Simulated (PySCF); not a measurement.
Al(Cl)2(Me)(OH2) (CH₅AlCl₂O), SMILES O.[CH3][Al]([Cl])[Cl] (of its parts, which are bonded in the computed structure), neutral, multiplicity 1.

The structure is a stationary point at ωB97X-D3(BJ)/def2-SVP. The structure was generated by enumeration; whether it is a known compound was not checked.

All values below come from TDA-PBE/def2-SVPD (PySCF).

Vertical excitations. Gas-phase values at a fixed geometry. State labels are in the subgroup Cs.

| state | symmetry | energy (eV) | λ (nm) | f | main pairs |
|---|---|---|---|---|---|
| S1 | A' | 5.50 | 225 | 0.051 | HOMO→LUMO 99 % |
| S2 | A" | 5.72 | 217 | 0.007 | HOMO−1→LUMO 100 % |
| S3 | A" | 6.08 | 204 | 0.001 | HOMO−2→LUMO 99 % |
| S4 | A' | 6.34 | 196 | 0.107 | HOMO−3→LUMO 97 % |
| S5 | A' | 6.50 | 191 | 0.002 | HOMO−4→LUMO 100 % |
| S6 | A' | 6.90 | 180 | 0.119 | HOMO→LUMO+1 95 % |
| S7 | A" | 7.05 | 176 | 0.020 | HOMO−1→LUMO+1 97 % |
| S8 | A" | 7.19 | 172 | 0.020 | HOMO−5→LUMO 98 % |
| S9 | A" | 7.28 | 170 | 0.006 | HOMO→LUMO+2 100 % |
| S10 | A" | 7.45 | 166 | 0.020 | HOMO−2→LUMO+1 89 % |
| T1 | A' | 5.37 | 231 | 0 | HOMO→LUMO 100 % |
| T2 | A" | 5.66 | 219 | 0 | HOMO−1→LUMO 100 % |
| T3 | A" | 5.94 | 209 | 0 | HOMO−2→LUMO 100 % |
| T4 | A' | 6.08 | 204 | 0 | HOMO−3→LUMO 100 % |
Triplets are in the Tamm–Dancoff approximation.
